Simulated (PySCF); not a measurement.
Isomers of C2H14N2OSi3, one GFN2-xTB conformer each. Single-point energies are computed at PBE0/pcSseg-1 (PySCF, gas phase, no added dispersion term), electronic only.

```json
{"SMILES": "C[SiH2][Si@@](C)(O)N[SiH2]N", "GFN2-xTB relative energy (kJ/mol)": "0.0"}
{"SMILES": "CN[Si@H](C[SiH2]O)[SiH2]N", "GFN2-xTB relative energy (kJ/mol)": "59.4"}
```

Conformers: `[CH3:1][SiH2:2][Si@@:3]([CH3:4])([OH:5])[NH:6][SiH2:7][NH2:8]` with C1–Si2–Si3–C4 -6°, Si2–Si3–O5–H 81°, Si2–Si3–N6–Si7 -155°, Si3–N6–Si7–N8 -177°, N6–Si7–N8–H 177° and -50°; `[CH3:1][NH:2][Si@H:3]([CH2:4][SiH2:5][OH:6])[SiH2:7][NH2:8]` with C1–N2–Si3–C4 62°, N2–Si3–C4–Si5 169°, Si3–C4–Si5–O6 62°, C4–Si5–O6–H -46°, N2–Si3–Si7–N8 -173°.

Task: What does PBE0/pcSseg-1 give for the same structures?

Result: 
```json
{"SMILES": "C[SiH2][Si@@](C)(O)N[SiH2]N", "PBE0/pcSseg-1 E (Eh)": "-1137.24614", "PBE0/pcSseg-1 (kJ/mol)": "0.0", "GFN2-xTB (kJ/mol)": "0.0", "point group": "C1"}
{"SMILES": "CN[Si@H](C[SiH2]O)[SiH2]N", "PBE0/pcSseg-1 E (Eh)": "-1137.20222", "PBE0/pcSseg-1 (kJ/mol)": "115.3", "GFN2-xTB (kJ/mol)": "59.4", "point group": "C1"}
```

Both levels put the same isomer lowest. 

Task: Which frontier levels, dipoles and rotational constants go with these structures?

Result: 
```
                     SMILES  HOMO (eV, PBE0/pcSseg-1)  LUMO (eV)  dipole (D)       A, B, C (MHz)
C[SiH2][Si@@](C)(O)N[SiH2]N                     -7.01       0.17        1.88  1948, 566.3, 518.3
  CN[Si@H](C[SiH2]O)[SiH2]N                     -6.53      -0.61        3.49  1369, 826.6, 570.0
```

Run times: of two timed runs behind this (PBE0/pcSseg-1 NMR shielding; inputs of 22 atoms), the shorter took 48 s of wall time and the longer 56 s, on one thread of Arm Neoverse V2. The hosts were shared, so the times are rough.
